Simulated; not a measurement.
Species: Cm38+. Configuration: [Kr] 4d10 4f12. All-electron calculation, scalar-relativistic Kohn-Sham, LDA (Slater exchange, Perdew-Wang correlation), spin-polarised, spherical densities, point nucleus; open shells are filled with parallel spins first (spin-orbit coupling, left out, can overturn this in heavy ions). Program: a radial shooting solver on a logarithmic mesh with Libxc functionals.

Unscreened Slater integrals over Kohn-Sham orbitals (hartree). They are taken over the spin-up orbitals.

integral,value
"F0(4f,4f)",2.9543
"F2(4f,4f)",1.5586
"F4(4f,4f)",1.0153
"F6(4f,4f)",0.74226
"F0(4f,4d)",2.8414
"F2(4f,4d)",1.4178
"F4(4f,4d)",0.92079
"G1(4f,4d)",1.4965
"G3(4f,4d)",1.0175
"G5(4f,4d)",0.74304
"F0(4f,4p)",2.8705
"F2(4f,4p)",1.4533
"G2(4f,4p)",1.1857
"G4(4f,4p)",0.86019
"F0(4d,4d)",2.7839
"F2(4d,4d)",1.4204
"F4(4d,4d)",0.96315
"F0(4d,4p)",2.8077
"F2(4d,4p)",1.4411
"G1(4d,4p)",1.8080
"G3(4d,4p)",1.1504
"F0(4p,4p)",2.8387
"F2(4p,4p)",1.4796

Derived for the open shells (J is the average intra-shell exchange parameter used in DFT+U). 4f: F4/F2 = 0.651, F6/F2 = 0.476, J = (286 F2 + 195 F4 + 250 F6)/6435 = 0.1289 hartree.

Time and hardware: the run behind this took 0.21 s of wall time on one thread (processor not recorded).
